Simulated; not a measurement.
The table gives one normalised radial function P(r) = r R(r) of Cf+ in [Rn] 5f10 7s0.5 7p0.5 (r in bohr). Method: scalar-relativistic Kohn-Sham, BLYP, spin-polarised, spherical densities, point nucleus; open shells are filled with parallel spins first (spin-orbit coupling, left out, can overturn this in heavy ions); computed with a radial shooting solver on a logarithmic mesh with Libxc functionals.

r	P
0.001903	0.0381
0.002642	0.0432
0.003667	0.0466
0.005091	0.0465
0.007067	0.0404
0.009811	0.0254
0.01362	0.0000
0.01876	-0.0322
0.02604	-0.0618
0.03614	-0.0670
0.05017	-0.0273
0.06965	0.0491
0.09669	0.0973
0.1342	0.0355
0.1863	-0.0997
0.2587	-0.1107
0.3591	0.0794
0.4984	0.1860
0.6919	-0.0312
0.9605	-0.2846
1.333	-0.1719
1.851	0.2374
2.57	0.5694
3.567	0.5877
4.952	0.3568
6.874	0.1214
9.542	0.0201
13.25	0.0013

Which n and l does it have? It may be an empty orbital.

Answer. n = 7, l = 0: the number of nodes gives n - l - 1 = 6, the rise at small r (about r^(l+1), flatter next to the nucleus through relativity) gives l, and the extent must fit the shell. The curve is that of 7s up; the table hardly tells the two spins apart. 7s up: eigenvalue -10.214 eV, 6 radial nodes at r = 0.0136, 0.0569, 0.147, 0.319, 0.670, 1.55 bohr, <r> = 3.52 bohr, 90 % of the charge inside 5.09 bohr.

The calculation behind this needed 0.42 s on one thread (processor not recorded).
